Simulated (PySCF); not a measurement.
Isomers C₈H₁₀NP:

A. SMILES C1CP(C2=CC=NC=C2)C1
B. `c1(C)cpc(C2CC2)cn1`
C. SMILES C1=CP(CCC#N)C=CC1
D. SMILES C=Cc1pccn1C1CC1
E. `P1=C(C)C=CN=C1C1CC1`

Spectrum 1. ¹³C{¹H} NMR (computed): δ 163.7 (C), 154.7 (CH), 129.5 (CH), 30.1 (CH2), 28.3 (CH2).

Spectrum 2. ¹³C{¹H} NMR (computed): δ 140.0 (CH), 132.7 (CH), 126.1 (C), 33.0 (CH2), 26.2 (CH2), 13.7 (CH2).

Spectrum 3. ¹³C{¹H} NMR (computed): δ 210.9 (C), 193.0 (C), 152.8 (CH), 127.2 (CH), 28.0 (CH3), 26.8 (CH), 17.5 (CH2).

Spectrum 4. ¹³C{¹H} NMR (computed): δ 178.8 (C), 163.0 (C), 155.1 (CH), 154.1 (CH), 30.6 (CH3), 23.3 (CH2), 22.3 (CH).

Spectrum 5. ¹³C{¹H} NMR (computed): δ 176.9 (C), 136.0 (CH), 135.5 (CH), 135.0 (CH), 117.6 (CH2), 30.3 (CH), 10.6 (CH2).

- shielding tensors at PBE0/pcSseg-1 (GIAO)
- GFN2-xTB structure
- program: PySCF 2.14.0 with density-fitted response routines
- rapidly exchanging positions averaged, non-relativistic Hamiltonian, isolated molecule, a single conformation

Referencing at the same level of theory: ¹³C (186.93 ppm) vs TMS. Splittings of carbon signals by F and P are missing where no couplings were computed. Shifts are as computed. Against solution values, carbons near 30 ppm lie about +3 ppm off and those near 130 ppm about +5 ppm. Of 1211 compounds with measured shifts, 218 miss one by over three times the rms of a fit or turn the order of signals round; such compounds aren't used in these exercises.

Task: Which spectrum belongs to which compound?

Result: 1–A, 2–C, 3–E, 4–B, 5–D.

- Spectrum 1 (A): 5 ¹³C signals; δC 154.7 is an aromatic CH next to a ring nitrogen; δC 129.5 is an aromatic CH.
- Spectrum 2 (C): 6 ¹³C signals; δC 140.0 is an alkene CH; δC 132.7 is an alkene CH.
- Spectrum 3 (E): 7 ¹³C signals; δC 152.8 is an aromatic CH next to a ring nitrogen; δC 127.2 is an aromatic CH.
- Spectrum 4 (B): 7 ¹³C signals; δC 155.1 is an aromatic CH next to a ring nitrogen; δC 30.6 is a methyl carbon on an aromatic ring.
- Spectrum 5 (D): 7 ¹³C signals; δC 136.0 is an aromatic CH; δC 135.5 is an alkene CH.

Cost: 5 timed runs behind this (PBE0/pcSseg-1 NMR shielding; inputs of 20 atoms) took 45 s to 2.4 min of wall time each (median 66 s), on one thread of Arm Neoverse V1 (where recorded). Some hosts were shared with other jobs.
